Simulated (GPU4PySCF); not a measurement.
GPU4PySCF job for Al2(mu-NH2)2(OMe)4 (C4H16Al2N2O4), SMILES C[O][Al]([O]C)[NH2].[NH2][Al]([O]C)[O]C (of the two monomers; the molecule is their bridged dimer), neutral, multiplicity 1, B3LYP-D3(BJ)/def2-TZVP. 

```python
import numpy as np
import cupy as cp
from pyscf import gto, lo
from gpu4pyscf import dft
import os
os.environ['JAX_PLATFORMS'] = 'cpu'
from ase import Atoms, units
from ase.calculators.calculator import Calculator, all_changes
from sella import Sella

mol = gto.M(
    atom='''
    Al    1.29400000   -0.02990000   -0.38070000
    Al   -1.25720000    0.01580000    0.46720000
    N     0.12300000    1.41940000    0.12200000
    H    -0.10140000    2.09770000   -0.60350000
    H     0.36080000    1.93140000    0.99990000
    O     2.48410000   -0.22850000    0.63250000
    C     3.63580000   -0.28540000    1.60290000
    H     4.37660000    0.44160000    1.33440000
    H     3.22050000   -0.11980000    2.55230000
    H     4.02290000   -1.28270000    1.48520000
    O     1.48630000    0.08290000   -2.03820000
    C     1.66170000    0.16240000   -3.44030000
    H     1.61020000    1.21310000   -3.78040000
    H     2.62740000   -0.20250000   -3.74970000
    H     0.90960000   -0.35170000   -3.93960000
    N    -0.08030000   -1.39980000   -0.05580000
    H    -0.37310000   -1.93880000   -0.82430000
    H     0.13750000   -2.08950000    0.68210000
    O    -1.52440000   -0.00730000    2.09250000
    C    -1.88140000   -0.07000000    3.43880000
    H    -1.73280000    0.86850000    3.89970000
    H    -2.84990000   -0.44490000    3.62210000
    H    -1.13000000   -0.81220000    3.92900000
    O    -2.45840000    0.20300000   -0.73510000
    C    -3.44920000    0.22580000   -1.65880000
    H    -3.77660000    1.22280000   -1.80660000
    H    -3.10870000   -0.16110000   -2.61990000
    H    -4.36250000   -0.35120000   -1.34690000
    ''',
    basis='def2-TZVP',
    charge=0,
    spin=0,
    max_memory=12000,
    verbose=3,
)
mf = dft.RKS(mol, xc='b3lyp').density_fit(auxbasis='def2-universal-jkfit')
mf.disp = 'd3bj'
mf.grids.atom_grid = (99, 590)
mf.conv_tol = 1e-9
mf.max_cycle = 100
mf.kernel()
grad = mf.nuc_grad_method()
scan = grad.as_scanner()
scan.verbose = scan.base.verbose = 0
class SCF(Calculator):
    implemented_properties = ['energy', 'forces']
    def calculate(self, atoms=None, properties=None, system_changes=all_changes):
        super().calculate(atoms, properties, system_changes)
        e, g = scan(mol.set_geom_(self.atoms.positions, unit='Angstrom', inplace=False))
        assert scan.converged
        self.results = {'energy': float(e) * units.Hartree, 'forces': -np.asarray(g) * units.Hartree / units.Bohr}
atoms = Atoms(mol.elements, mol.atom_coords(unit='Angstrom'), calculator=SCF())
conv = Sella(atoms, order=0, internal=True, allow_fragments=True).run(fmax=0.005, steps=200)
mol_eq = mol.set_geom_(atoms.positions, unit='Angstrom', inplace=False)
print(mol_eq.tostring(format='xyz'))
mf.reset(mol_eq)
mf.verbose = 3
mf.kernel()
```

Program output:

```
converged SCF energy = -1057.97379522424
     Step          Energy         fmax         cmax       rtrust          rho
Sella   0   -28788.933346       6.2862       0.0000       0.1000       1.0000
Sella   1   -28789.630107       6.2862       0.0000       0.1000       1.1582
Sella   2   -28789.787468       2.2611       0.0000       0.1000       1.3643
Sella   3   -28789.851029       1.0662       0.0000       0.1000       1.2101
Sella   4   -28789.866593       0.4265       0.0000       0.1000       1.4059
Sella   5   -28789.879238       0.3228       0.0000       0.1000       1.4082
Sella   6   -28789.891329       0.2787       0.0000       0.1000       1.4908
Sella   7   -28789.911517       0.3100       0.0000       0.1000       1.5528
Sella   8   -28789.947721       0.3854       0.0000       0.1000       1.3677
Sella   9   -28790.005267       0.3621       0.0000       0.1000       1.0422
Sella  10   -28790.052197       0.6199       0.0000       0.1000       1.0425
Sella  11   -28790.091401       0.5039       0.0000       0.1150       1.0128
Sella  12   -28790.110563       0.3705       0.0000       0.1150       0.7624
Sella  13   -28790.107518       0.2741       0.0000       0.0385      -0.3694
Sella  14   -28790.117682       0.3816       0.0000       0.0385       1.1740
Sella  15   -28790.120287       0.1676       0.0000       0.0385       1.6262
Sella  16   -28790.125434       0.1329       0.0000       0.0385       1.3214
Sella  17   -28790.128065       0.1227       0.0000       0.0385       1.4376
Sella  18   -28790.130042       0.1191       0.0000       0.0385       1.2858
Sella  19   -28790.130718       0.0672       0.0000       0.0385       1.3593
Sella  20   -28790.131133       0.0530       0.0000       0.0385       1.4627
Sella  21   -28790.131616       0.0483       0.0000       0.0385       1.4598
Sella  22   -28790.132171       0.0469       0.0000       0.0385       1.4370
Sella  23   -28790.132858       0.0411       0.0000       0.0385       1.5139
Sella  24   -28790.134277       0.0437       0.0000       0.0385       1.5039
Sella  25   -28790.136491       0.0730       0.0000       0.0385       1.2828
Sella  26   -28790.139146       0.0977       0.0000       0.0385       1.1087
Sella  27   -28790.141576       0.1147       0.0000       0.0385       1.1362
Sella  28   -28790.144546       0.1229       0.0000       0.0385       1.0924
Sella  29   -28790.147175       0.0713       0.0000       0.0385       1.0535
Sella  30   -28790.149518       0.0504       0.0000       0.0385       1.0359
Sella  31   -28790.151661       0.0431       0.0000       0.0443       1.0258
Sella  32   -28790.153737       0.0351       0.0000       0.0509       1.0059
Sella  33   -28790.155363       0.0251       0.0000       0.0509       0.9479
Sella  34   -28790.155655       0.0375       0.0000       0.0509       0.2147
Sella  35   -28790.156519       0.0670       0.0000       0.0509       1.1965
Sella  36   -28790.156957       0.0339       0.0000       0.0509       1.6909
Sella  37   -28790.158068       0.0310       0.0000       0.0509       1.2066
Sella  38   -28790.158277       0.0443       0.0000       0.0509       1.3721
Sella  39   -28790.158437       0.0379       0.0000       0.0509       1.4144
Sella  40   -28790.158587       0.0283       0.0000       0.0509       1.3483
Sella  41   -28790.158698       0.0207       0.0000       0.0509       1.4007
Sella  42   -28790.158805       0.0284       0.0000       0.0509       1.4410
Sella  43   -28790.158920       0.0330       0.0000       0.0509       1.4407
Sella  44   -28790.159034       0.0359       0.0000       0.0509       1.4363
Sella  45   -28790.159155       0.0387       0.0000       0.0509       1.4466
Sella  46   -28790.159309       0.0385       0.0000       0.0509       1.4457
Sella  47   -28790.159517       0.0389       0.0000       0.0509       1.4468
Sella  48   -28790.159776       0.0359       0.0000       0.0509       1.4303
Sella  49   -28790.160034       0.0327       0.0000       0.0509       1.4242
Sella  50   -28790.160267       0.0368       0.0000       0.0509       1.4598
Sella  51   -28790.160525       0.0509       0.0000       0.0509       1.5027
Sella  52   -28790.160838       0.0604       0.0000       0.0509       1.4493
Sella  53   -28790.161108       0.0443       0.0000       0.0509       1.4322
Sella  54   -28790.161333       0.0406       0.0000       0.0509       1.4968
Sella  55   -28790.161582       0.0349       0.0000       0.0509       1.4983
Sella  56   -28790.161833       0.0395       0.0000       0.0509       1.4591
Sella  57   -28790.162105       0.0300       0.0000       0.0509       1.4801
Sella  58   -28790.162509       0.0338       0.0000       0.0509       1.3329
Sella  59   -28790.163200       0.0567       0.0000       0.0509       1.4691
Sella  60   -28790.164169       0.0765       0.0000       0.0509       1.3538
Sella  61   -28790.164796       0.0646       0.0000       0.0509       1.3818
Sella  62   -28790.165260       0.0528       0.0000       0.0509       1.4337
Sella  63   -28790.165675       0.0473       0.0000       0.0509       1.4409
Sella  64   -28790.166025       0.0535       0.0000       0.0509       1.4493
Sella  65   -28790.166364       0.0411       0.0000       0.0509       1.4538
Sella  66   -28790.166683       0.0337       0.0000       0.0509       1.4116
Sella  67   -28790.166914       0.0391       0.0000       0.0509       1.3770
Sella  68   -28790.167046       0.0341       0.0000       0.0509       1.3615
Sella  69   -28790.167126       0.0247       0.0000       0.0509       1.4293
Sella  70   -28790.167198       0.0224       0.0000       0.0509       1.5048
Sella  71   -28790.167288       0.0264       0.0000       0.0509       1.5524
Sella  72   -28790.167416       0.0286       0.0000       0.0509       1.4940
Sella  73   -28790.167536       0.0240       0.0000       0.0509       1.4246
Sella  74   -28790.167623       0.0256       0.0000       0.0509       1.4806
Sella  75   -28790.167720       0.0249       0.0000       0.0509       1.5314
Sella  76   -28790.167858       0.0179       0.0000       0.0509       1.5158
Sella  77   -28790.168022       0.0220       0.0000       0.0509       1.4725
Sella  78   -28790.168173       0.0312       0.0000       0.0509       1.4688
Sella  79   -28790.168314       0.0349       0.0000       0.0509       1.4414
Sella  80   -28790.168441       0.0334       0.0000       0.0509       1.3830
Sella  81   -28790.168532       0.0291       0.0000       0.0509       1.3819
Sella  82   -28790.168598       0.0242       0.0000       0.0509       1.3975
Sella  83   -28790.168649       0.0169       0.0000       0.0509       1.3985
Sella  84   -28790.168690       0.0153       0.0000       0.0509       1.3922
Sella  85   -28790.168729       0.0096       0.0000       0.0509       1.4164
Sella  86   -28790.168781       0.0107       0.0000       0.0509       1.4733
Sella  87   -28790.168871       0.0199       0.0000       0.0509       1.4795
Sella  88   -28790.169029       0.0357       0.0000       0.0509       1.5078
Sella  89   -28790.169293       0.0493       0.0000       0.0509       1.4641
Sella  90   -28790.169629       0.0573       0.0000       0.0509       1.3998
Sella  91   -28790.169896       0.0474       0.0000       0.0509       1.2979
Sella  92   -28790.170095       0.0372       0.0000       0.0509       1.2882
Sella  93   -28790.170228       0.0301       0.0000       0.0509       1.3056
Sella  94   -28790.170297       0.0227       0.0000       0.0509       1.2922
Sella  95   -28790.170322       0.0162       0.0000       0.0509       1.3835
Sella  96   -28790.170336       0.0113       0.0000       0.0509       1.3608
Sella  97   -28790.170346       0.0073       0.0000       0.0509       1.3718
Sella  98   -28790.170351       0.0066       0.0000       0.0509       1.2954
Sella  99   -28790.170355       0.0058       0.0000       0.0509       1.2890
28
XYZ from PySCF
Al          1.31648854       -0.00290685       -0.45351170
Al         -1.31106084        0.02414344        0.47440291
N           0.12784873        1.31686998        0.32753094
H          -0.08390768        2.09130406       -0.29379357
H           0.44276433        1.71028566        1.20725842
O           2.54856690       -0.52395545        0.60089334
C           3.85910611       -0.11070880        0.87290829
H           4.33649666        0.36554244        0.00749587
H           3.88502586        0.60457213        1.70392760
H           4.47040418       -0.97238508        1.15853072
O           1.62046217        0.50292593       -2.05142637
C           2.45635037        0.06309816       -3.08590397
H           2.75045870        0.91014918       -3.71333127
H           3.37286300       -0.40958847       -2.71145367
H           1.94464915       -0.66376706       -3.72846170
N          -0.12236587       -1.29583682       -0.30574805
H          -0.43628955       -1.68900875       -1.18595830
H           0.08923938       -2.07052536        0.31529718
O          -1.61647441       -0.48102201        2.07223656
C          -2.45845131       -0.04628215        3.10396713
H          -1.95173042        0.68053650        3.75046630
H          -3.37452295        0.42467389        2.72635334
H          -2.75285015       -0.89575606        3.72797681
O          -2.54076130        0.54674672       -0.58240430
C          -3.84063247        0.11677501       -0.87820385
H          -4.43870602        0.95983396       -1.23741936
H          -3.83887769       -0.64759848       -1.66504234
H          -4.35028952       -0.30608391       -0.00355743
converged SCF energy = -1058.01925447231
```

The run converged.
